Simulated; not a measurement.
Results of a calculation; reference values are marked as such.
Ionisation ladder of californium, from Cf44+ to Cf65+. Each ion is in the ground configuration listed by NIST, and IE = E(next ion) - E(this ion). Code: a radial shooting solver on a logarithmic mesh with Libxc functionals. Model: Dirac Kohn-Sham, PBE, spin-unpolarised, spherical densities, finite nucleus; open shells fill j = l - 1/2 first; Fermi nuclear charge, rms radius 5.84 fm (estimated from 0.836 A^(1/3) + 0.57 fm).

| species | configuration | E (hartree) | IE, Delta-SCF (eV) | -e(HOMO) (eV) | HOMO | IE, NIST (eV) | kind | error (eV) |
|---|---|---|---|---|---|---|---|---|
| Cf44+ | [Kr] 4d10 4f8 | -31915.0374 | 2191.9 | 2153.0 | 4f7/2 | 2130 | theory | +61.9 |
| Cf45+ | [Kr] 4d10 4f7 | -31834.4872 | 2270.3 | 2230.9 | 4f7/2 | 2220 | theory | +50.3 |
| Cf46+ | [Kr] 4d10 4f6 | -31751.0550 | 2371.5 | 2331.2 | 4f5/2 | 2320 | theory | +51.5 |
| Cf47+ | [Kr] 4d10 4f5 | -31663.9027 | 2452.9 | 2412.0 | 4f5/2 | 2410 | theory | +42.9 |
| Cf48+ | [Kr] 4d10 4f4 | -31573.7606 | 2535.3 | 2493.9 | 4f5/2 | 2490 | theory | +45.3 |
| Cf49+ | [Kr] 4d10 4f3 | -31480.5914 | 2618.6 | 2576.8 | 4f5/2 | 2580 | theory | +38.6 |
| Cf50+ | [Kr] 4d10 4f2 | -31384.3582 | 2703.0 | 2660.7 | 4f5/2 | 2670 | theory | +33.0 |
| Cf51+ | [Kr] 4d10 4f1 | -31285.0244 | 2788.4 | 2745.5 | 4f5/2 | 2750 | theory | +38.4 |
| Cf52+ | [Kr] 4d10 | -31182.5536 | 3188.6 | 3149.6 | 4d5/2 | 3186 | theory | +2.6 |
| Cf53+ | [Kr] 4d9 | -31065.3744 | 3267.1 | 3227.7 | 4d5/2 | 3261 | theory | +6.1 |
| Cf54+ | [Kr] 4d8 | -30945.3121 | 3346.1 | 3306.5 | 4d5/2 | 3340 | theory | +6.1 |
| Cf55+ | [Kr] 4d7 | -30822.3460 | 3425.6 | 3385.8 | 4d5/2 | 3424 | theory | +1.6 |
| Cf56+ | [Kr] 4d6 | -30696.4557 | 3505.8 | 3465.6 | 4d5/2 | 3503 | theory | +2.8 |
| Cf57+ | [Kr] 4d5 | -30567.6212 | 3586.4 | 3546.0 | 4d5/2 | 3581 | theory | +5.4 |
| Cf58+ | [Kr] 4d4 | -30435.8227 | 3752.0 | 3710.3 | 4d3/2 | 3747 | theory | +5.0 |
| Cf59+ | [Kr] 4d3 | -30297.9394 | 3835.8 | 3793.8 | 4d3/2 | 3828 | theory | +7.8 |
| Cf60+ | [Kr] 4d2 | -30156.9761 | 3920.1 | 3877.9 | 4d3/2 | 3915 | theory | +5.1 |
| Cf61+ | [Kr] 4d1 | -30012.9136 | 4005.0 | 3962.5 | 4d3/2 | 3998 | theory | +7.0 |
| Cf62+ | [Kr] | -29865.7334 | 4336.3 | 4295.8 | 4p3/2 | 4329 | theory | +7.3 |
| Cf63+ | [Ar] 3d10 4s2 4p5 | -29706.3777 | 4417.4 | 4376.8 | 4p3/2 | 4407 | theory | +10.4 |
| Cf64+ | [Ar] 3d10 4s2 4p4 | -29544.0409 | 4498.7 | 4458.0 | 4p3/2 | 4494 | theory | +4.7 |
| Cf65+ | [Ar] 3d10 4s2 4p3 | -29378.7172 | 4580.1 | 4539.4 | 4p3/2 | 4570 | theory | +10.1 |

Reference values: NIST Atomic Spectra Database (exp. = measured, semi-emp. = semi-empirical, theory = theoretical value adopted there). The ionisation energy per charge of the ion left behind rises most, in proportion, at Cf52+ ([Kr] 4d10), from 53.623 to 60.162 eV. Spin polarisation and multiplet splitting are left out, so open shells lie too high by an amount that depends on their filling.

Beside tabulated values, note that spin-unpolarised runs miss the spin-polarisation part of the exchange energy of open shells.

Cost: 23 timed runs behind this needed 0.07 to 0.1 s of wall time each (median 0.08 s), on one thread (processor not recorded).
